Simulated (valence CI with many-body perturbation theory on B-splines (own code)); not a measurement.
Results of a calculation; reference values are marked as such.
## Mc¹⁰⁹⁺ in three bases

Method: relativistic CI+MBPT: four valence electrons over a frozen Dirac-Fock core [He], radial functions for each j: 9 s, 9 p, 8 d, 6 f, 3 g, 1 h, with the one-electron correlation potential Σ1, the two-electron term Σ2, the three-electron term Σ3, Breit, model QED; selected CI, second order for the rest, scaled by the run's own slope (own B-spline code, finite nucleus).

No measured spectrum was set against this ion. As an estimate, large intervals hold to a few tenths of a per cent, small ones and those within an open d or f shell to about a per cent. The start configuration was taken from a lighter ion of the sequence.

The reference run has the lowest level (2s^2 2p1/2^2) J=0 and an ionisation energy of 56736.9 eV. Its largest variational space holds 20000 state functions.

Levels are named by their leading jj configuration (3d3/2^4 stands for four electrons in 3d with j = 3/2), which in mixed levels can hold well under half, so a name can repeat and another be missing. Letters in brackets count levels of one name in rising energy.

Changed runs:
A. basis 6 s, 6 p, 5 d, 3 f, 1 g
B. basis 5 s, 5 p, 4 d, 2 f

Excitation energies of the reference run in × 10³ cm⁻¹, and shifts in cm⁻¹:

| Level | Reference | A | B |
| --- | --- | --- | --- |
| (2s^2 2p1/2 2p3/2) J=1 | 105464 | +2221 | +2551 |
| (2s^2 2p1/2 2p3/2) J=2 | 105518 | +2636 | +3304 |
| (2s 2p1/2^2 2p3/2) J=2 | 109563 | +1946 | +1615 |
| (2s 2p1/2^2 2p3/2) J=1 | 110975 | +1882 | +1688 |
| (2s^2 2p3/2^2) J=2 | 212254 | +3565 | +3925 |
| (2s^2 2p3/2^2) J=0 | 213276 | +3269 | +3657 |
| (2s 2p1/2 2p3/2^2) J=2 [a] | 214986 | +3069 | +2724 |
| (2s 2p1/2 2p3/2^2) J=3 | 215240 | +4437 | +4654 |
| (2s 2p1/2 2p3/2^2) J=0 | 216644 | +2476 | +2184 |
| (2s 2p1/2 2p3/2^2) J=2 [b] | 216892 | +3922 | +4252 |
| (2s 2p1/2 2p3/2^2) J=1 [a] | 216934 | +3872 | +3915 |
| (2s 2p1/2 2p3/2^2) J=1 [b] | 216950 | +3862 | +3833 |
| Ionisation energy (eV) | 56736.9 | +0.34 | +0.34 |

Cost: 3 timed runs behind this needed 8 to 30 s of wall time each, on one thread of Arm Neoverse N1. The hosts were shared with other jobs, which can slow a run.
